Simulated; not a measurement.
Results of a calculation; reference values are marked as such.
Correlation energies from several functionals, in hartree. Species: Hg [Hg]; Mt4+ [Rn] 5f14 6d5; Tb24+ [Kr] 4d5; N3+ [He] 2s2. Level of theory: non-relativistic Kohn-Sham, r2SCAN, spin-polarised, spherical densities, point nucleus; meta-GGA in the generalised Kohn-Sham scheme (a radial shooting solver on a logarithmic mesh with Libxc functionals). Every spin shell is full or empty, so the densities are truly spherical. Functionals are evaluated on that one density, not self-consistently.

| functional | Hg | Mt4+ | Tb24+ | N3+ |
|---|---|---|---|---|
| PW92 | -8.3229 | -11.601 | -4.6359 | -0.29211 |
| Chachiyo | -8.2312 | -11.485 | -4.5841 | -0.28618 |
| PBE | -4.9051 | -7.0181 | -2.3867 | -0.099136 |
| P86 | -5.5126 | -7.8370 | -2.8120 | -0.11491 |
| TPSS | -4.9037 | -7.0106 | -2.3914 | -0.10089 |
| revTPSS | -4.9465 | -7.0543 | -2.4100 | -0.10567 |
| B95 | -6.0738 | -8.8038 | -3.1701 | -0.12512 |
| Tao-Mo | -4.7954 | -6.8955 | -2.3117 | -0.077406 |

Time and hardware: 4 timed runs behind this took 0.07 to 0.29 s of wall time each, on one thread (processor not recorded).
